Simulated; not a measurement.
The numbers below are computed, except where a source is named.
Md2+, 99 electrons, occupied as [Hg] 5f13 6p4 7p2 (not the ground configuration).

Level of theory: scalar-relativistic Kohn-Sham, SCAN, spin-polarised, spherical densities, finite nucleus; open shells are filled with parallel spins first (spin-orbit coupling, left out, can overturn this in heavy ions); meta-GGA in the generalised Kohn-Sham scheme; Fermi nuclear charge, rms radius 5.89 fm (estimated from 0.836 A^(1/3) + 0.57 fm) (a radial shooting solver on a logarithmic mesh with Libxc functionals).

Energy parts (Ry):
total: -71221.0188
kinetic: 87514.5359
electron-nucleus: -183584.8292
Hartree: 25971.9975
exchange-correlation: -1122.7230

Orbitals (lengths in bohr, moments of r in powers of bohr; r(90%) holds 90 % of the orbital's charge):
orbital  occ.  eigenvalue (Ry)  r(90%)      <r^2>
1s up       1        -10759.19  0.0221  0.0001987
1s down     1        -10759.18  0.0221  0.0001987
2s up       1        -2092.206  0.0777   0.002928
2s down     1        -2092.199  0.0777   0.002928
2p up       3        -1673.752  0.0779   0.002774
2p down     3        -1673.743  0.0779   0.002774
3s up       1        -546.1532   0.188    0.01880
3s down     1        -546.1373   0.188    0.01880
3p up       3        -432.0764   0.202    0.02104
3p down     3        -432.0586   0.202    0.02104
3d up       5        -346.8262   0.190    0.01772
3d down     5        -346.8085   0.190    0.01772
4s up       1        -148.4069   0.392    0.08510
4s down     1        -148.3900   0.392    0.08510
4p up       3        -111.2042   0.432     0.1021
4p down     3        -111.1899   0.432     0.1021
4d up       5        -78.56121   0.457     0.1105
4d down     5        -78.54281   0.457     0.1105
4f up       7        -45.85960   0.459     0.1042
4f down     7        -45.83452   0.459     0.1041
5s up       1        -35.74774   0.784     0.3465
5s down     1        -35.70536   0.784     0.3471
5p up       3        -23.83659   0.895     0.4475
5p down     3        -23.80334   0.896     0.4483
5d up       5        -12.59622    1.06     0.6022
5d down     5        -12.55525    1.06     0.6031
5f up       7         -2.43822    1.65      1.307
5f down     6         -2.33984    1.63      1.284
6s up       1         -6.56649    1.74      1.675
6s down     1         -6.53943    1.73      1.661
6p up       3         -3.84010    2.18      2.599
6p down     1         -3.74338    2.16      2.546
7p up       2         -1.07529    5.26      15.48

The highest occupied level is 7p up at -14.630 eV. Summed over all electrons, <r^2> = 74.61 bohr^2, which gives a Langevin (diamagnetic) susceptibility term of -59.1 x 10^-6 cm^3/mol. Spin moment in Bohr magnetons: 5. The electron density at the nucleus is 1.495e+07 e/bohr^3 (large components only).

Empty levels of this run are not shown, since the potential may be unsettled where no density lies.

Run time: the run behind this took 0.39 s of wall time on one thread of Arm Neoverse V2. The host was shared with other jobs.
